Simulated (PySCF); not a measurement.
## Electronic absorption of trans-RuBr2(CO)4

Compound: trans-RuBr2(CO)4, C₄Br₂O₄Ru (singlet state).
SMILES: `[O+]#[C-]->[Ru]([Br])([Br])(<-[C-]#[O+])(<-[C-]#[O+])<-[C-]#[O+]`

Level of theory: TDDFT CAM-B3LYP/def2-SVPD, vertical, gas phase, core orbitals frozen in the response, def2 core potentials past Kr in PySCF 2.14.0, density-fitted response routines. Isolated species at its PBE0-D3(BJ)/def2-SVP geometry, gas phase. Spin–orbit coupling is left out.

Question: List the vertical singlet excitations with oscillator strengths and describe the spectrum.

Answer: 

| state | E (eV) | ν̃ (cm⁻¹) | f | symmetry | main configurations (H = HOMO, L = LUMO) |
| --- | --- | --- | --- | --- | --- |
| S1 | 3.37 | 27150 | 0.0000 | – | H-1/H→L+1 (≥88%) |
| S2 | 3.37 | 27160 | 0.0000 | – | H-1/H→L+1 (≥88%) |
| S3 | 3.80 | 30680 | 0.0000 | – | H-1/H→L (85%), H-3/H-2→L+1 (12%) |
| S4 | 3.80 | 30690 | 0.0000 | – | H-1/H→L (85%), H-3/H-2→L+1 (12%) |
| S5 | 4.30 | 34700 | 0.0000 | – | H-1/H→L+2 (≥44%), H-1/H→L+3 (≥42%) |
| S6 | 4.31 | 34760 | 0.0000 | – | H-1/H→L+3 (≥48%), H-1/H→L+2 (≥25%) |
| S7 | 4.40 | 35520 | 0.0011 | – | H-1/H→L+2 (≥59%), H-1/H→L+3 (≥37%) |
| S8 | 4.41 | 35530 | 0.0001 | – | H-1/H→L+3 (≥60%), H-1/H→L+2 (≥29%) |
| S9 | 4.72 | 38070 | 0.0032 | Eu | H-3/H-2→L+1 (≥82%), H-1/H→L (≥11%) |
| S10 | 4.72 | 38070 | 0.0032 | Eu | H-3/H-2→L+1 (≥83%), H-1/H→L (≥11%) |

Triplets, Tamm–Dancoff:

| state | E (eV) | λ (nm) | main configurations (H = HOMO, L = LUMO) |
| --- | --- | --- | --- |
| T1 | 2.94 | 422.0 | H-1/H→L+1 (≥82%) |
| T2 | 2.94 | 421.9 | H-1/H→L+1 (≥82%) |
| T3 | 3.54 | 349.8 | H-1/H→L (≥75%), H-3/H-2→L+1 (≥22%) |
| T4 | 3.54 | 349.8 | H-1/H→L (≥74%), H-3/H-2→L+1 (≥22%) |

The lowest singlet level (S1/S2) lies at 3.37 eV (368 nm, ultraviolet) and is dark (f under 0.0005). The strongest level in the table is S9/S10 at 4.72 eV (263 nm, f = 0.0065 summed). It is the last of those listed, so stronger ones may follow. S1/S2, S3/S4, S5/S6, S7/S8 and S9/S10 lie within about 0.01 eV of each other in each set; the point group D4h has degenerate representations, and within a degenerate level the listed configurations can mix freely. For S1 the Löwdin share of ruthenium is 21% in HOMO and 50% in LUMO+1; for S9 the Löwdin share of ruthenium is at most 4% in HOMO-3 and 50% in LUMO+1. Of the 10 states listed, none reaches f = 0.01 and 7 stay under 0.0005. The listed states span 1.35 eV, and the widest gap between neighbours is 0.50 eV (S4 to S5). No computed singlet lies in the visible range (380 to 750 nm); the lowest, at 368 nm, stands 0.10 eV above its violet end (3.26 eV); a Tamm–Dancoff triplet lies at 422 nm, without intensity as long as spin–orbit coupling is left out. The vertical ionisation energy (ΔSCF) is 9.27 eV, 4.55 eV above S10. Symmetry labels in D4h follow from the direction of the transition dipole and are given only for states with f of 0.002 or more. Orbitals of the list HOMO-3 to LUMO+2 that lie within 0.01 eV of each other are written together with a slash and their weights summed (≥ marks a lower bound); for degenerate orbitals outside that list single weights are arbitrary. Only the lowest 10 singlets were computed, as vertical energies without vibronic structure.

The TDDFT CAM-B3LYP/def2-SVPD run behind this (11 atoms in its input) took 5.3 min on one thread of Intel Xeon 6975P-C, with a peak memory of 1.9 GiB. The host was shared with other jobs, which can slow a run.
